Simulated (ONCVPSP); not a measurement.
**V (Z = 23): ONCV pseudisation with PBE, scalar-relativistic reference atom.**

V, optimised norm-conserving Vanderbilt (ONCV), made with ONCVPSP 4.0.1 (PBE, scalar-relativistic). Core [Ar], reference 3d3 4s2. Waves: 4s: rc 2.05 bohr, ncon 4, nbas 8, qcut 3.6 1/bohr, 2 projectors, debl 2.3 Ha; p scattering state at 0.06 Ha: rc 1.85 bohr, ncon 4, nbas 9, qcut 5.3 1/bohr, 3 projectors, debl 3 Ha; 3d: rc 2.00 bohr, ncon 4, nbas 9, qcut 7 1/bohr, 1 projector. Local part: polynomial inside 1.40 bohr (lpopt 5, dvloc0 1 Ha). Core correction: Teter function, fcfact 2.25, rcfact 1.55.

Is a potential produced?

No. ONCVPSP 4.0.1 stopped with "optimize: ERROR ps0norm > uunorm, code will stop": the continuity conditions at rc already need more norm inside rc than the all-electron wave has, so norm conservation cannot be met. It happened in the s channel.

The ONCVPSP run behind this lasted 0.24 s of wall time on one thread (processor not recorded).
